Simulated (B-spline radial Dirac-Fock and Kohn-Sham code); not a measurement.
**The Ac atom: differential elastic cross section for electrons at 2 keV**

Level of theory: relativistic (Dirac) partial waves in the static field of the Dirac-Fock atom with Furness-McCarthy exchange, without polarisation or absorption potentials; a radial finite-basis atomic code.

The run's input, task.json:

```json
{"items": [{
  "Z": 89,
  "q": 0,
  "cfg": [[1, 0, 2], [2, 0, 2], [2, 1, 6], [3, 0, 2], [3, 1, 6], [3, 2, 10], [4, 0, 2], [4, 1, 6], [4, 2, 10], [4, 3, 14], [5, 0, 2], [5, 1, 6], [5, 2, 10], [6, 0, 2], [6, 1, 6], [6, 2, 1], [7, 0, 2]],
  "A": 227,
  "rrms": 5.6697,
  "do": "elastic",
  "energies": [[2000, 0]],
  "theta": [0, 1, 2, 3, 5, 7, 10, 15, 20, 25, 30, 40, 50, 60, 70, 80, 90, 100, 110, 120, 130, 140, 150, 160, 170, 180]
}]}
```

Run with: `python xray2_run.py task.json out`

```csv
θ (°),dσ/dΩ (Å²/sr),Sherman function
0,183,0.000
1,162,0.000
2,115,0.000
3,71.2,0.000
5,26.2,0.000
7,11.2,0.000
10,4.04,0.001
15,1.24,0.005
20,0.547,0.010
25,0.295,0.006
30,0.178,-0.012
40,0.0793,-0.056
50,0.0473,-0.009
60,0.0339,0.110
70,0.0224,0.167
80,0.0115,0.030
90,0.00840,-0.340
100,0.0163,-0.187
110,0.0262,-0.014
120,0.0238,0.102
130,0.00812,0.304
140,0.00117,-0.718
150,0.0312,-0.170
160,0.102,-0.074
170,0.179,-0.030
180,0.212,0.000
```

The total elastic cross section is 3.28 Å², the first transport cross section 0.401 Å² and the second, weighted with (3/2) sin²θ, 0.389 Å². The mean deflection is ⟨1 − cos θ⟩ = 0.122, and 5.3 % of the collisions scatter beyond 90°.

On this grid of angles the cross section has minima near 90°, 140°.

Values without a named source are computed, but for edge energies of neutral atoms, which are taken from tables.
